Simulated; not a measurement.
Reactions of C₂H₄FGeN, SMILES `N#C[CH2][GeH2][F]`.

Computed with an electronic-structure code on PBE0-D4/def2-TZVP structures; ΔE is electronic, products minus reactants. CBS: MP2 limit from def2 TZ/QZ plus the TZ coupled-cluster correction, frozen cores. This one scheme is used for every species. DFT in def2-TZVPP. B3LYP here is the variant with VWN-RPA as its local correlation; programs differ in this. For Ge outer-core shells are correlated without core-valence functions, which leaves a few kJ/mol of doubt a bond. Scalar relativity is left out up to krypton. One conformer a species, not always the lowest.

```
                                                          reaction  CCSD/CBS(def2) (kcal/mol)  PBE-D4 (kcal/mol)  B2PLYP (kcal/mol)  B3LYP-D4 (kcal/mol)
`N#C[CH2][GeH2][F]` + `[OH][GeH3]` → `[F][GeH2][O][GeH3]` + `CC#N`                      -16.2              -14.0              -16.9                -16.4
                 `N#C[CH2][GeH2][F]` + H–F → `N#CCF` + `[F][GeH3]`                       26.8               24.1               23.7                 23.2
      `N#C[CH2][GeH2][F]` + `C=CF` → `F/C=[CH]\[GeH2][F]` + `CC#N`                       -2.3               -2.3               -2.7                 -2.5
             `N#C[CH2][GeH2][F]` + NH₃ → `[NH2][GeH2][F]` + `CC#N`                       -8.1               -7.2               -9.0                 -8.2
            `N#C[CH2][GeH2][F]` + HCl → `[F][GeH2][CH2]Cl` + `C#N`                       16.4               17.6               17.1                 17.1
```

Give the CCSD(T)/CBS values in the same order. (An estimate is asked.)

The calculation gave: -15.9, 27.4, -2.3, -7.8, 16.2 kcal/mol.

Largest T1 diagnostic: 0.014, for `C#N`.

Wall times of runs on species here (2 to 9 atoms): PBE0-D4/def2-TZVPP single point (14 runs), 0.15 to 3.4 s each; PBE0-D4/def2-TZVP vibrational analysis (11 runs), 1.2 s to 2.2 min each. They ran on 2 to 4 threads of various AMD EPYC, Arm Neoverse and Intel Xeon processors (where recorded). Some hosts were shared with other jobs. The program was a development build.
